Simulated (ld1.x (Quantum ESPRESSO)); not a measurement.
Scattering properties, ultrasoft potential for lithium (Li)

* Element: Li
* Generator: ld1.x (Quantum ESPRESSO) 7.5
* Type: ultrasoft
* Functional: LDA (PZ)
* Relativity: non-relativistic
* Frozen core: none
* Valence charge: 3
* Reference configuration: 1s2 2s1 2p0
* Partial waves: 1s (bound): rcut 1.25, rcutus 1.40 bohr; 2s (bound): rcut 1.25, rcutus 1.40 bohr; 2p (bound, empty): rcut 3.30, rcutus 4.35 bohr; 2p channel at 2 Ry: rcut 3.30, rcutus 4.35 bohr
* Local potential: all-electron potential smoothed inside 1.80 bohr (lloc = -1)
* Core correction: none
* Augmentation charge: PSQ, radius 1.35 bohr

The phase is arctan(r·u′/u) with u = r·R(r), unwrapped; energies in Ry, scanned from -6 to 5 Ry. A pole is an energy at which the radial function vanishes at the test radius. The pseudo phase is shifted by a multiple of π to meet the all-electron one at the reference energy, and phase errors are pseudo minus all-electron; the curves can meet again beyond the range given. Levels narrower than the energy grid can be missing from the lists of poles.

For each channel, where are the poles, and over which energies does the pseudopotential scatter like the atom?

```json
{"channel": "s", "radius (bohr)": "4.69", "reference energy (Ry)": "-0.21", "poles, all-electron": "0.04, 1.83, 4.68", "poles, pseudo": "0.04, 1.83, 4.69", "unbroken range about the reference energy with phases within 0.05 rad": "the whole range", "phase error 1 Ry above the reference energy (rad)": "+0.001"}
{"channel": "p", "radius (bohr)": "4.69", "reference energy (Ry)": "-0.08", "poles, all-electron": "0.21, 1.70, 4.16", "poles, pseudo": "0.21, 1.69, 4.08", "unbroken range about the reference energy with phases within 0.05 rad": "below 0.6", "phase error 1 Ry above the reference energy (rad)": "-0.120"}
```

Phases in the s channel:

```csv
E (Ry),all-electron,pseudo
-6.00,1.482,1.482
-5.74,1.480,1.480
-5.48,1.478,1.478
-5.22,1.475,1.475
-4.96,1.473,1.473
-4.70,1.470,1.470
-4.44,1.467,1.467
-4.18,1.463,1.463
-3.92,1.460,1.460
-3.66,1.455,1.455
-3.40,1.451,1.451
-3.14,1.445,1.445
-2.88,1.439,1.439
-2.62,1.432,1.432
-2.36,1.424,1.424
-2.10,1.414,1.414
-1.84,1.401,1.401
-1.58,1.385,1.385
-1.32,1.362,1.362
-1.06,1.329,1.329
-0.80,1.270,1.270
-0.54,1.123,1.123
-0.28,-0.003,-0.003
-0.02,-1.503,-1.503
0.24,-1.723,-1.723
0.50,-1.938,-1.938
0.76,-2.768,-2.767
1.02,-4.254,-4.254
1.28,-4.541,-4.541
1.54,-4.645,-4.645
1.80,-4.707,-4.707
2.06,-4.757,-4.756
2.32,-4.809,-4.809
2.58,-4.886,-4.885
2.84,-5.059,-5.056
3.10,-6.014,-5.985
3.36,-7.441,-7.434
3.62,-7.669,-7.667
3.88,-7.751,-7.750
4.14,-7.796,-7.795
4.40,-7.827,-7.826
4.66,-7.852,-7.851
4.92,-7.875,-7.874
```

Timing: the calculation behind this took 0.37 s of wall time on one thread (processor not recorded).
